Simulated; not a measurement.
Values are calculated unless marked as measured or tabulated.
Br I, configuration [Ar] 3d10 4s1 4p5 5s1 (not the ground configuration).

Code: a radial shooting solver on a logarithmic mesh with Libxc functionals. Model: Dirac Kohn-Sham, LDA (Slater exchange, Perdew-Zunger correlation), spin-unpolarised, spherical densities, finite nucleus; open shells fill j = l - 1/2 first; Fermi nuclear charge, rms radius 4.1629 fm.

Energy parts (eV):
total: -70817.108
kinetic: 72591.448
electron-nucleus: -170912.045
Hartree: 29913.223
exchange-correlation: -2409.734

Orbitals (lengths in bohr, moments of r in powers of bohr; <r^-3> diverges for s and p1/2):
| orbital | occ. | eigenvalue (eV) | <1/r> | <r^-3> |
|---|---|---|---|---|
| 1s1/2 | 2 | -13298.51 | 35.61 | - |
| 2s1/2 | 2 | -1737.036 | 7.943 | - |
| 2p1/2 | 2 | -1566.464 | 7.918 | - |
| 2p3/2 | 4 | -1519.053 | 7.658 | 1297 |
| 3s1/2 | 2 | -244.3843 | 2.603 | - |
| 3p1/2 | 2 | -185.0532 | 2.488 | - |
| 3p3/2 | 4 | -178.2048 | 2.425 | 189.0 |
| 3d3/2 | 4 | -74.8565 | 2.165 | 23.91 |
| 3d5/2 | 6 | -73.7670 | 2.149 | 23.12 |
| 4s1/2 | 1 | -25.9674 | 0.8237 | - |
| 4p1/2 | 2 | -13.3208 | 0.6860 | - |
| 4p3/2 | 3 | -12.7272 | 0.6704 | 16.41 |
| 4d3/2 | 0 | -0.1890 | 0.1890 | 0.1336 |
| 4d5/2 | 0 | -0.1834 | 0.1871 | 0.1275 |
| 5s1/2 | 1 | -2.2426 | 0.2337 | - |
| 5p1/2 | 0 | -0.8079 | 0.1649 | - |
| 5p3/2 | 0 | -0.7777 | 0.1623 | 0.8436 |
| 6s1/2 | 0 | -0.0749 | 0.07817 | - |

The highest occupied level is 5s1/2 at -2.243 eV. The electron density at the nucleus is 4.412e+04 e/bohr^3. Summed over all electrons, <r^2> = 66.74 bohr^2, which gives a Langevin (diamagnetic) susceptibility term of -52.9 x 10^-6 cm^3/mol. The density falls to 0.001 e/bohr^3 at r = 4.67 bohr.

Cost: the run behind this took 0.12 s on one thread of Arm Neoverse V2. The host was shared with other jobs, which can slow a run.
